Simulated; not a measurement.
Lr25+, 78 electrons, occupied as [Xe] 4f14 5d10 (the NIST ground configuration). Method: scalar-relativistic Kohn-Sham, BLYP, spin-polarised, spherical densities, finite nucleus; Fermi nuclear charge, rms radius 5.95 fm (estimated from 0.836 A^(1/3) + 0.57 fm); computed with a radial shooting solver on a logarithmic mesh with Libxc functionals. Some entries of the table are withheld. Estimate them.

orbital,occ.,eigenvalue (eV),<r> (bohr),<r^2> (bohr^2)
1s,2,-154400.6,0.01143,0.0001869
2s,2,-30728.72,0.04791,0.002748
2p,6,(1),0.04633,(2)
3s,2,-8504.226,0.1241,0.01767
3p,6,-6810.506,0.1311,0.01998
3d,10,-5592.516,0.1201,0.01683
4s,2,-2759.508,0.2652,0.07934
4p,6,-2206.751,0.2906,0.09583
4d,10,-1741.504,0.2995,0.1030
4f,14,-1282.983,0.2866,0.09491
5s,2,-1101.554,0.5221,0.3041
5p,6,-912.7882,0.5832,0.3802
5d,10,-738.3269,0.6399,0.4604

Answer. 
(1) 2p eigenvalue (eV): -24474.95
(2) 2p <r^2> (bohr^2): 0.002641

The calculation behind this took 0.27 s of wall time on one thread (processor not recorded).
